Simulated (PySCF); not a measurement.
# Hs⁷¹⁺: fine-structure interval

Hs⁷¹⁺ [Kr] 4d1 [4d3/2^1, M_J = 3/2] → Hs⁷¹⁺ [Kr] 4d1 [4d5/2^1, M_J = 5/2], as a difference of total energies. Computed with PySCF 2.14 in an uncontracted even-tempered set (15 s from 15 bohr⁻², ratio 2.8; 14 p from 19 bohr⁻², ratio 2.8; 9 d from 19 bohr⁻², ratio 2.8; 3 f from 68 bohr⁻², ratio 3), with the two-component X2C-1e Hamiltonian. Correlated levels: [Ar] 3d10 frozen; the 86 highest virtual spinors dropped. "Screened" scales the spin-orbit matrix elements by Boettger's factors to mimic the two-electron term; Breit and QED terms are absent.

```csv
method,fine-structure interval (cm⁻¹)
GHF (screened spin-orbit),1130200
GMP2 (screened spin-orbit),1132400
GHF (bare spin-orbit),1248300
```
